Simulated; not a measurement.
The numbers below are computed, except where a source is named.
Species: I3+. Configuration: [Kr] 4d10 5s1.5 5p2.5 (fractional occupations, a model configuration). Code: a radial shooting solver on a logarithmic mesh with Libxc functionals. Model: scalar-relativistic Kohn-Sham, SCAN, spin-polarised, spherical densities, finite nucleus; open shells are filled with parallel spins first (spin-orbit coupling, left out, can overturn this in heavy ions); meta-GGA in the generalised Kohn-Sham scheme; Fermi nuclear charge, rms radius 4.75 fm.

Unscreened Slater integrals over Kohn-Sham orbitals (hartree). They are taken over the spin-up orbitals.

integral      value
F0(5p,5p)   0.43087
F2(5p,5p)   0.23587
F0(5p,5s)   0.45653
G1(5p,5s)   0.30902
F0(5p,4d)   0.53280
F2(5p,4d)   0.15621
G1(5p,4d)  0.050294
G3(5p,4d)  0.047007
F0(5p,4p)   0.54205
F2(5p,4p)   0.13518
G0(5p,4p)  0.026994
G2(5p,4p)  0.034852
F0(5s,5s)   0.48952
F0(5s,4d)   0.59440
G2(5s,4d)  0.075294
F0(5s,4p)   0.60662
G1(5s,4p)  0.043810
F0(4d,4d)   0.98245
F2(4d,4d)   0.49749
F4(4d,4d)   0.33014
F0(4d,4p)    1.0507
F2(4d,4p)   0.53463
G1(4d,4p)   0.68021
G3(4d,4p)   0.42172
F0(4p,4p)    1.1353
F2(4p,4p)   0.59716

Derived for the open shells (J is the average intra-shell exchange parameter used in DFT+U). 5p: J = F2/5 = 0.04717 hartree.

Timing: the calculation behind this took 0.31 s (wall time) on one thread (processor not recorded).
